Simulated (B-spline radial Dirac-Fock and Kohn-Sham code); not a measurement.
Auger decay of the L3 hole in Ac⁺

System: Ac⁺, configuration [Rn] 7s2.

Method: a relativistic independent-particle model: LDA orbitals of the hole state, radiative multipoles to third order, Auger rates from the Coulomb interaction with a continuum orbital, Dirac-Fock energies. Computed with a radial finite-basis atomic code. Kinetic energies are configuration averages from the vacuum level; the two-hole energies are estimated from single-hole states.

| transition | kinetic energy (eV) | width (meV) | share (%) |
| --- | --- | --- | --- |
| L3-M1M3 | 6851.3 | 133 | 3.0 |
| L3-M2M3 | 7185.7 | 230 | 5.2 |
| L3-M3M3 | 7929.0 | 263 | 6.0 |
| L3-M3M4 | 8473.7 | 298 | 6.7 |
| L3-M3M5 | 8630.6 | 387 | 8.8 |
| L3-M4M5 | 9164.8 | 819 | 18.5 |
| L3-M5M5 | 9318.8 | 515 | 11.7 |
| L3-M4N5 | 11793.3 | 127 | 2.9 |
| L3-M5N4 | 11907.4 | 156 | 3.5 |
| L3-M5N5 | 11945.1 | 185 | 4.2 |

The listed channels hold 70 % of the non-radiative rate. Summed by principal shells, of 4.42 eV in all: LMM 64.4 %, LMN 26.9 %, LMO 4.6 %, LNN 2.6 %, LNO 0.9 %, LMP 0.4 %.
